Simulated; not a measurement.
A set of 12 reactions (ligand exchange), with CCSD(T)/CBS values in kJ/mol:

| reaction | ΔE |
| --- | --- |
| `[SiH3]O[SiH2][SiH3]` + `BNC` → `BN(C)[SiH2][SiH3]` + `O[SiH3]` | 62.2 |
| `N[SiH2]C=O` + `N[SiH2]S` → `N[SiH2]S[SiH2]N` + `C=O` | -95.5 |
| `C[CH2][Ga]([OH])[OH]` + HCl → `[OH][Ga]([OH])[Cl]` + `CC` | -119.7 |
| `CC[SiH2]O` + `C[SiH](O)O` → `C[SiH](O)O[SiH2]O` + `CC` | -137.6 |
| `COB(S)OC` + `O[SiH3]` → `COB(S)O[SiH3]` + CH₃OH | 2.5 |
| `F[SiH]([SiH3])O[SiH3]` + `NCCO` → `OCCN[SiH3]` + `O[SiH](F)[SiH3]` | 58.5 |
| `CC1=C[SiH]1[AlH2]` + `N[SiH2]CF` → `FC[SiH2][NH][AlH2]` + `CC1=C[SiH2]1` | -124.1 |
| `CSC([SiH3])S` + `[CH3][Al]([OH])[OH]` → `[CH3][Al]([OH])[O][SiH3]` + `CSCS` | -119.6 |
| `C#[C][GeH2][SbH2]` + `N[SiH3]` → `[SiH3][NH][SbH2]` + `C#[C][GeH3]` | 61.7 |
| `N[SiH2][S][GeH3]` + `OC(O)F` → `OC(F)[O][GeH3]` + `N[SiH2]S` | 20.6 |
| `O[SiH2]CBS` + `CC(=N)O` → `CC(=N)O[SiH2]O` + `CBS` | -101.1 |
| `O[BH][GeH2][CH2]O` + CH₃NH₂ → `CNBO` + `O[CH2][GeH3]` | -135.2 |

Calculated with an electronic-structure code (gas phase, PBE0-D4/def2-TZVP geometries, no zero-point term in ΔE). CBS: MP2 limit from def2 TZ/QZ plus the TZ coupled-cluster correction, frozen cores. This one scheme is used for every species. DFT in def2-TZVPP. B3LYP here is the variant with VWN-RPA as its local correlation; programs differ in this. def2 core potentials past Kr. For Ga, Ge, Sb outer-core shells are correlated without core-valence functions, which leaves a few kJ/mol of doubt a bond. Scalar relativity is left out up to krypton. One conformer a species, not always the lowest. Close contacts that the SMILES don't draw, and that count in the energies: Al···F 2.01 Å in `FC[SiH2][NH][AlH2]`.

**Question.** Give the mean, mean absolute and largest difference (level minus CCSD(T)/CBS, kJ/mol) for: PBE0-D4, ωB97X-V, ωB97M-V, B2PLYP, B3LYP, MP2/def2-TZVPP, SCS-MP2/def2-TZVPP, CCSD/def2-TZVPP, CCSD(T)/def2-TZVPP, HF/def2-QZVPP, MP2/def2-QZVPP, HF/CBS(def2), MP2/CBS(def2), CCSD/CBS(def2). (Best estimate.)

**Answer.** The calculation gave: 
| level | mean | mean absolute | largest |
| --- | --- | --- | --- |
| PBE0-D4 | 3.2 | 6.3 | 19.2 |
| ωB97X-V | -1.7 | 3.3 | -9.7 |
| ωB97M-V | -1.9 | 2.7 | -7.2 |
| B2PLYP | -1.9 | 5.0 | -11.8 |
| B3LYP | 0.2 | 7.3 | 15.4 |
| MP2/def2-TZVPP | -2.6 | 3.1 | -8.4 |
| SCS-MP2/def2-TZVPP | -3.8 | 4.5 | -10.4 |
| CCSD/def2-TZVPP | -2.2 | 3.3 | -8.7 |
| CCSD(T)/def2-TZVPP | -1.5 | 1.8 | -6.2 |
| HF/def2-QZVPP | -9.1 | 17.3 | -40.5 |
| MP2/def2-QZVPP | -1.9 | 2.9 | -8.1 |
| HF/CBS(def2) | -9.2 | 17.5 | -40.7 |
| MP2/CBS(def2) | -1.1 | 2.9 | -8.5 |
| CCSD/CBS(def2) | -0.6 | 2.1 | -5.8 |

The largest T1 diagnostic in the set is 0.015, for `C=O` (customary mark 0.02).

CCSD(T)/CBS is a level of theory with its own doubt, and the functionals carry their triple-zeta basis error, so these figures describe this set and don't rank the functionals.

Wall times of runs on species here (2 to 15 atoms): PBE0-D4/def2-TZVPP single point (45 runs), 0.2 to 11 s each on 2 to 4 threads, plus one NVIDIA H100 GPU for 5 of the runs; wB97X-V/def2-TZVPP single point (45 runs), 0.6 to 20 s each on 2 to 4 threads, plus one NVIDIA H100 GPU for 5 of the runs; wB97M-V/def2-TZVPP single point (45 runs), 0.8 to 29 s each on 2 to 4 threads, plus one NVIDIA H100 GPU for 5 of the runs; PBE0-D4/def2-TZVP relaxation (45 runs), 0.65 s to 7.6 min each on 2 to 4 threads, plus one NVIDIA H100 GPU for 5 of the runs; CCSD(T)/def2-QZVPP single point (6 runs), 0.95 s to 4.8 min each on 2 to 4 threads, plus one NVIDIA H100 GPU for one of the runs; PBE0-D4/def2-TZVP vibrational analysis (35 runs), 1.5 s to 6.4 min each on 2 to 4 threads. They ran on various AMD EPYC, Arm Neoverse and Intel Xeon processors (where recorded). Some hosts and some GPUs were shared, so the times are rough. The program was a development build.
